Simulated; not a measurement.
Fm LXXVII, 24 electrons, occupied as [Ar] 3d6 (the NIST ground configuration). All-electron calculation, scalar-relativistic Kohn-Sham, PBE, spin-polarised, spherical densities, finite nucleus; open shells are filled with parallel spins first (spin-orbit coupling, left out, can overturn this in heavy ions); Fermi nuclear charge, rms radius 5.89 fm (estimated from 0.836 A^(1/3) + 0.57 fm). Program: a radial shooting solver on a logarithmic mesh with Libxc functionals.

Local quantities along the radius. ELF = 1/(1 + alpha^2) is the electron localisation function; alpha = (tau - tau_W)/tau_unif compares the Pauli kinetic energy density with that of the uniform gas (summed over spins); -r V(r) is the screened charge that the Kohn-Sham potential of spin up presents (atomic units). tau is taken from the large components.

| r (bohr) | ELF | alpha | -r V(r) |
|---|---|---|---|
| 0.0008561 | 1.000 | 0.01748 | 99.61 |
| 0.001063 | 1.000 | 0.01978 | 99.49 |
| 0.001319 | 0.999 | 0.02282 | 99.35 |
| 0.001624 | 0.999 | 0.02677 | 99.18 |
| 0.002015 | 0.999 | 0.03247 | 98.97 |
| 0.002501 | 0.998 | 0.04073 | 98.71 |
| 0.003104 | 0.997 | 0.05315 | 98.39 |
| 0.003852 | 0.995 | 0.07272 | 98.01 |
| 0.004743 | 0.989 | 0.1036 | 97.58 |
| 0.005886 | 0.975 | 0.1589 | 97.04 |
| 0.007306 | 0.937 | 0.2598 | 96.40 |
| 0.009067 | 0.833 | 0.4472 | 95.65 |
| 0.01125 | 0.626 | 0.7725 | 94.78 |
| 0.01385 | 0.417 | 1.182 | 93.81 |
| 0.0172 | 0.335 | 1.410 | 92.66 |
| 0.02134 | 0.419 | 1.179 | 91.39 |
| 0.02649 | 0.612 | 0.7963 | 89.99 |
| 0.03261 | 0.751 | 0.5756 | 88.51 |
| 0.04047 | 0.774 | 0.5408 | 86.86 |
| 0.05023 | 0.634 | 0.7592 | 85.14 |
| 0.06234 | 0.365 | 1.319 | 83.39 |
| 0.07737 | 0.319 | 1.461 | 81.72 |
| 0.09526 | 0.561 | 0.8849 | 80.27 |
| 0.1182 | 0.771 | 0.5456 | 78.93 |
| 0.1467 | 0.803 | 0.4959 | 77.87 |
| 0.1821 | 0.689 | 0.6720 | 77.13 |
| 0.226 | 0.353 | 1.353 | 76.70 |
| 0.2783 | 0.059 | 4.007 | 76.56 |
| 0.3454 | 0.002 | 20.38 | 76.32 |
| 0.4286 | 0.000 | 190.5 | 76.11 |

On this mesh the ELF has minima near r = 0.017, 0.069 bohr, which separate the shells, and maxima near 0.036 (0.78), 0.13 (0.80).

Run time: the run behind this needed 0.13 s (wall time) on one thread (processor not recorded).
